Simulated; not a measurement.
Values are calculated unless marked as measured or tabulated.
Species: Og I. Configuration: [Rn] 5f14 6d9.75 7s2 7p6 7d0.25 (fractional occupations, a model configuration).

Level of theory: scalar-relativistic Kohn-Sham, LDA (Slater exchange, Perdew-Wang correlation), spin-polarised, spherical densities, finite nucleus; open shells are filled with parallel spins first (spin-orbit coupling, left out, can overturn this in heavy ions); Fermi nuclear charge, rms radius 6.14 fm (estimated from 0.836 A^(1/3) + 0.57 fm) (a radial shooting solver on a logarithmic mesh with Libxc functionals).

Energy parts (hartree):
total: -54130.8375
kinetic: 75493.6379
electron-nucleus: -147709.3279
Hartree: 18815.4113
exchange-correlation: -730.5589

Orbitals (lengths in bohr, moments of r in powers of bohr; r(max) is where P^2 peaks):
| orbital | occ. | eigenvalue (hartree) | <r^2> | r(max) |
|---|---|---|---|---|
| 1s up | 1 | -8177.871 | 0.0001154 | 0.004494 |
| 1s down | 1 | -8177.871 | 0.0001154 | 0.004494 |
| 2s up | 1 | -1712.304 | 0.001666 | 0.03070 |
| 2s down | 1 | -1712.303 | 0.001666 | 0.03070 |
| 2p up | 3 | -1232.392 | 0.001858 | 0.02961 |
| 2p down | 3 | -1232.391 | 0.001858 | 0.02961 |
| 3s up | 1 | -465.4777 | 0.01099 | 0.09004 |
| 3s down | 1 | -465.4774 | 0.01099 | 0.09004 |
| 3p up | 3 | -338.4416 | 0.01391 | 0.1007 |
| 3p down | 3 | -338.4413 | 0.01391 | 0.1007 |
| 3d up | 5 | -269.8830 | 0.01203 | 0.08394 |
| 3d down | 5 | -269.8825 | 0.01203 | 0.08394 |
| 4s up | 1 | -137.1711 | 0.04902 | 0.2001 |
| 4s down | 1 | -137.1706 | 0.04902 | 0.2002 |
| 4p up | 3 | -96.16957 | 0.06471 | 0.2292 |
| 4p down | 3 | -96.16904 | 0.06471 | 0.2292 |
| 4d up | 5 | -70.17672 | 0.07005 | 0.2325 |
| 4d down | 5 | -70.17612 | 0.07005 | 0.2325 |
| 4f up | 7 | -47.14369 | 0.06243 | 0.1948 |
| 4f down | 7 | -47.14312 | 0.06243 | 0.1948 |
| 5s up | 1 | -38.06899 | 0.1850 | 0.3961 |
| 5s down | 1 | -38.06792 | 0.1850 | 0.3961 |
| 5p up | 3 | -24.17968 | 0.2563 | 0.4618 |
| 5p down | 3 | -24.17864 | 0.2563 | 0.4618 |
| 5d up | 5 | -14.49652 | 0.3241 | 0.5063 |
| 5d down | 5 | -14.49537 | 0.3240 | 0.5064 |
| 5f up | 7 | -5.80352 | 0.4303 | 0.5456 |
| 5f down | 7 | -5.80188 | 0.4302 | 0.5456 |
| 6s up | 1 | -8.27346 | 0.7153 | 0.7667 |
| 6s down | 1 | -8.27018 | 0.7150 | 0.7666 |
| 6p up | 3 | -4.22926 | 1.112 | 0.9342 |
| 6p down | 3 | -4.22406 | 1.112 | 0.9340 |
| 6d up | 5 | -1.42931 | 1.894 | 1.146 |
| 6d down | 4.75 | -1.42372 | 1.896 | 1.146 |
| 6f up | 0 | -0.00333 | 827.4 | 25.19 |
| 6f down | 0 | -0.00243 | 893.4 | 26.00 |
| 7s up | 1 | -1.11116 | 3.529 | 1.609 |
| 7s down | 1 | -1.10752 | 3.536 | 1.610 |
| 7p up | 3 | -0.33063 | 7.841 | 2.232 |
| 7p down | 3 | -0.32937 | 7.861 | 2.234 |
| 7d up | 0.25 | -0.01057 | 457.9 | 19.38 |
| 7d down | 0 | -0.00929 | 481.4 | 19.84 |

The highest occupied level is 7d up at -0.288 eV. Spin moment in Bohr magnetons: 0.5. Summed over all electrons, <r^2> = 208.7 bohr^2, which gives a Langevin (diamagnetic) susceptibility term of -165 x 10^-6 cm^3/mol. The density falls to 0.001 e/bohr^3 at r = 4.69 bohr. The electron density at the nucleus is 7.147e+07 e/bohr^3 (large components only). The spin density at the nucleus is -0.75 e/bohr^3 (1s -0.39, 2s -1.97, 3s 0.79, 4s 0.78, 5s -0.54, 6s -16.13, 7s 16.71).

The run behind this took 0.66 s (wall time) on one thread (processor not recorded).
